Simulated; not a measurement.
Coulomb parameter of the 5f shell of neutral mendelevium in the model configuration [Rn] 5f11.5 6d1.5 7s2, as a second difference U = [E(n + 0.25) + E(n - 0.25) - 2 E(n)] / (0.25)^2 with all orbitals relaxed. "Bare": the charge of the atom changes with n. "Screened": the 6d shell takes up the change at fixed total charge, which measures U(5f,5f) + U(6d,6d) - 2 U(5f,6d). Calculated with a radial shooting solver on a logarithmic mesh with Libxc functionals: Dirac Kohn-Sham, BLYP, spin-unpolarised, spherical densities, finite nucleus; open shells are shared between the two j in proportion to 2j + 1; Fermi nuclear charge, rms radius 5.89 fm (estimated from 0.836 A^(1/3) + 0.57 fm).

case                      configuration  E - E(n) (eV)
start             [Rn] 5f11.5 6d1.5 7s2          0.000
bare +0.25       [Rn] 5f11.75 6d1.5 7s2         -2.713
bare -0.25       [Rn] 5f11.25 6d1.5 7s2          3.421
screened +0.25  [Rn] 5f11.75 6d1.25 7s2         -2.460
screened -0.25  [Rn] 5f11.25 6d1.75 7s2          2.691

U(bare) = 11.329 eV, U(screened by 6d) = 3.702 eV, against the Slater integral F0(5f,5f) = 23.664 eV with frozen orbitals. The step up makes a negative ion, whose loosely bound charge lowers the bare value.

Run times: 5 timed runs behind this took 0.22 to 0.26 s of wall time each (median 0.23 s), on one thread of Intel Xeon Platinum 8375C. The hosts were shared, so the times are rough.
